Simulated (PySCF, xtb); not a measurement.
# Relative energy of two structures of CHCuO2

Structure a is a singlet given by its coordinates and structure b is a singlet given by its coordinates. Both are isolated molecules in the gas phase, relaxed with B3LYP-D3(BJ)/def2-SVP.

a (Å):

```xyz
5

C    -2.5410   -0.5032    0.5904
Cu   -1.8871    2.3165   -0.4228
O    -1.8966    0.3790    0.1696
O    -3.1583   -1.3865    1.0051
H    -1.9146    3.7357   -0.8486
```

Close contacts (Å): C1–O3 1.17, C1–O4 1.15, Cu2–O3 2.03, Cu2–H5 1.48.

b (Å):

```xyz
5

C    -0.2677    0.3298   -0.5273
Cu    1.5825    0.2651   -1.9962
O     0.8855    0.2651   -0.0241
O    -0.4939    0.3620   -1.7663
H    -1.1395    0.3604    0.1647
```

Close contacts (Å): C1–Cu2 2.36, C1–O3 1.26, C1–O4 1.26, Cu2–O3 2.09, Cu2–O4 2.09, C1–H5 1.11.

Q: Estimate which is lower in electronic energy at CCSD(T)/def2-SVP + ΔMP2/def2-TZVPP, and by roughly how much.

A: The CCSD(T)/def2-SVP + ΔMP2/def2-TZVPP calculation puts structure b lower, by 3.8 kcal/mol.

The same difference at several levels:

| level | geometry | E(b) − E(a) (kcal/mol) | departure from the last row (kcal/mol) | job, with rough time for the two |
| --- | --- | --- | --- | --- |
| B3LYP-D3(BJ)/def2-SVP | B3LYP-D3(BJ)/def2-SVP | −1.3 | +2.5 | optimisation, 71 s |
| HF/def2-SVP | B3LYP-D3(BJ)/def2-SVP | −18.6 | −14.8 | part of the CCSD(T) run |
| MP2/def2-SVP | B3LYP-D3(BJ)/def2-SVP | −3.0 | +0.8 | part of the CCSD(T) run |
| CCSD(T)/def2-SVP | B3LYP-D3(BJ)/def2-SVP | −6.1 | −2.3 | single point |
| CCSD(T)/def2-SVP + ΔMP2/def2-TZVPP | B3LYP-D3(BJ)/def2-SVP | −3.8 |  | single point, 72 s |

The levels shown agree on the order. The largest departure from CCSD(T)/def2-SVP + ΔMP2/def2-TZVPP is that of HF/def2-SVP, 14.8 kcal/mol. No reliable frequencies are at hand for a, so it isn't confirmed as a minimum. Levels run at GFN2-xTB geometries aren't shown. The last row adds to CCSD(T) the change of the MP2 difference between the two basis sets, here +2.3 kcal/mol.

The T1 diagnostic of structures a and b is large, so the coupled-cluster value is less sure. The correlated steps freeze 8 core orbitals; the last core shell of Cu is correlated, in a basis made for valence electrons. Programs: PySCF 2.14.0, xtb 6.7.1; the last row on 2 threads of Arm Neoverse V1 on a shared host.

Wall time of the runs with 5 atoms in the input: PySCF (10 runs), 0.77 to 48 s each. They ran on 2 threads of Arm Neoverse V1. The times give a sense of scale. The machines were shared with other jobs.
